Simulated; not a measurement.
Reactions of C$_{3}$H$_{9}$N (`CCCN`).

Computed with an electronic-structure code on PBE0-D4/def2-TZVP structures; ΔE is electronic, products minus reactants. CBS: MP2 limit from def2 TZ/QZ plus the TZ coupled-cluster correction, frozen cores. This one scheme is used for every species. DFT in def2-TZVPP. For Mg outer-core shells are correlated without core-valence functions, which leaves a few kJ/mol of doubt a bond. One conformer a species, not always the lowest.

```json
{"reaction": "`CCCN` + `C[S][Mg][SH]` → `C[S][Mg][S]C` + `CCN`", "r2SCAN-D4 (eV)": "0.33", "CCSD(T)/CBS(def2) (eV)": "0.34"}
{"reaction": "`CCCN` + H₂O → `NCCO` + CH₄", "r2SCAN-D4 (eV)": "0.28", "CCSD(T)/CBS(def2) (eV)": "0.38"}
{"reaction": "`CCCN` + `BN` → `CCCBN` + NH₃", "r2SCAN-D4 (eV)": "-0.69", "CCSD(T)/CBS(def2) (eV)": "-0.69"}
{"reaction": "`CCCN` + `NBN` → `CCNBN` + CH₃NH₂", "r2SCAN-D4 (eV)": "0.37", "CCSD(T)/CBS(def2) (eV)": "0.38"}
{"reaction": "`CCCN` + `[AlH2][SH]` → `CCC[S][AlH2]` + NH₃", "r2SCAN-D4 (eV)": "-0.22", "CCSD(T)/CBS(def2) (eV)": "-0.24"}
{"reaction": "`CCCN` + `C=N` → `C=NCC` + CH₃NH₂", "r2SCAN-D4 (eV)": "0.12", "CCSD(T)/CBS(def2) (eV)": "0.17"}
{"reaction": "`CCCN` + `CC(O)(O)F` → `COC(C)(O)F` + `CCN`", "r2SCAN-D4 (eV)": "0.52", "CCSD(T)/CBS(def2) (eV)": "0.55"}
{"reaction": "`CCCN` + NH₃ → `NCN` + `CC`", "r2SCAN-D4 (eV)": "0.22", "CCSD(T)/CBS(def2) (eV)": "0.27"}
{"reaction": "`CCCN` + CH₃NH₂ → `CNCCN` + CH₄", "r2SCAN-D4 (eV)": "0.04", "CCSD(T)/CBS(def2) (eV)": "0.09"}
{"reaction": "`CCCN` + H–F → `NCF` + `CC`", "r2SCAN-D4 (eV)": "-0.06", "CCSD(T)/CBS(def2) (eV)": "0.14"}
```

Largest T1 diagnostic: 0.012, for `BN`.

Wall times of runs on species here (2 to 15 atoms): PBE0-D4/def2-TZVPP single point (24 runs), 0.15 to 7.5 s each on 2 to 4 threads, plus one NVIDIA H100 GPU for one of the runs; PBE0-D4/def2-TZVP vibrational analysis (18 runs), 0.8 s to 4.9 min each on 2 to 4 threads. They ran on various AMD EPYC, Arm Neoverse and Intel Xeon processors (where recorded). Some hosts and some GPUs were shared with other jobs. The program was a development build.
